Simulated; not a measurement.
Trend from Li to Fr: ionisation energy by Delta-SCF between NIST ground configurations, and size. All-electron calculation, scalar-relativistic Kohn-Sham, r2SCAN, spin-polarised, spherical densities, finite nucleus; open shells are filled with parallel spins first (spin-orbit coupling, left out, can overturn this in heavy ions); meta-GGA in the generalised Kohn-Sham scheme; Fermi nuclear charge, rms radius of each element as measured or else 0.836 A^(1/3) + 0.57 fm. Program: a radial shooting solver on a logarithmic mesh with Libxc functionals.

\begin{tabular}{lrrrrrrr}
species & configuration & configuration of the ion & IE (eV) & NIST (eV) & kind & outermost & <r> outermost (bohr) \\ \hline
Li & [He] 2s1 & [He] & 5.395 & 5.392 & exp. & 2s & 3.81 \\
K & [Ar] 4s1 & [Ar] & 4.269 & 4.341 & exp. & 4s & 4.97 \\
Rb & [Kr] 5s1 & [Kr] & 4.090 & 4.177 & exp. & 5s & 5.22 \\
Cs & [Xe] 6s1 & [Xe] & 3.782 & 3.894 & exp. & 6s & 5.69 \\
Fr & [Rn] 7s1 & [Rn] & 3.950 & 4.073 & exp. & 7s & 5.49 \\
\end{tabular}

Reference values: NIST Atomic Spectra Database (exp. = measured, semi-emp. = semi-empirical, theory = theoretical value adopted there).

Timing: 10 timed runs behind this took 0.05 to 0.55 s of wall time each (median 0.32 s), on one thread (processor not recorded).
